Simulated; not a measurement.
Reactions of GeH5NO, SMILES `[NH2][GeH2][OH]`.

Computed with an electronic-structure code on PBE0-D4/def2-TZVP structures; ΔE is electronic, products minus reactants. CCSD(T)/CBS is the MP2 limit (def2-TZVPP, def2-QZVPP) plus CCSD(T) − MP2 in def2-TZVPP, frozen cores. This one scheme is used for every species. Open shells (•) are unrestricted, without spin–orbit coupling. For Ge, Se outer-core shells are correlated without core-valence functions, which leaves a few kJ/mol of doubt a bond. Scalar relativity is left out up to krypton. One conformer a species, not always the lowest.

Question: Order these by ΔE at CCSD(T)/CBS, lowest first. (Estimate.)
A. `[NH2][GeH2][OH]` + `CB(O)CO` → `[NH2][GeH2][CH2]O` + `CB(O)O`
B. `[NH2][GeH2][OH]` → NH₃ + `[OH][GeH]`
C. `[NH2][GeH2][OH]` + `N[SiH](O)O` → `[OH][GeH2][NH][SiH](O)O` + NH₃
D. `[NH2][GeH2][OH]` + `N[SiH](N)F` → `[NH2][GeH2][NH][SiH](N)F` + H₂O
E. `[NH2][GeH2][OH]` + `[CH3]`• → `[NH][GeH2][OH]`• + CH₄
F. `[NH2][GeH2][OH]` + `C[SeH]` → `C[Se][GeH2][OH]` + NH₃
G. `[NH2][GeH2][OH]` + H–F → `[NH2][GeH2][F]` + H₂O
H. `[NH2][GeH2][OH]` + `C#C[SiH2]O` → `O[SiH2]C#[C][GeH2][OH]` + NH₃

Answer: A (-19.2 kcal/mol), F (-14.3 kcal/mol), G (-10.7 kcal/mol), C (-7.6 kcal/mol), H (-3.0 kcal/mol), D (-0.3 kcal/mol), E (+3.6 kcal/mol), B (+26.1 kcal/mol).

Largest T1 diagnostic: 0.016, for `[OH][GeH]`.

Wall times of runs on species here (2 to 14 atoms): PBE0-D4/def2-TZVPP single point (20 runs), 0.15 to 12 s each on 2 to 4 threads, plus one NVIDIA H100 GPU for 3 of the runs; PBE0-D4/def2-TZVP vibrational analysis (14 runs), 0.8 s to 3.3 min each on 2 to 4 threads. They ran on various AMD EPYC and Arm Neoverse processors (where recorded). Some hosts and some GPUs were shared with other jobs. The program was a development build.
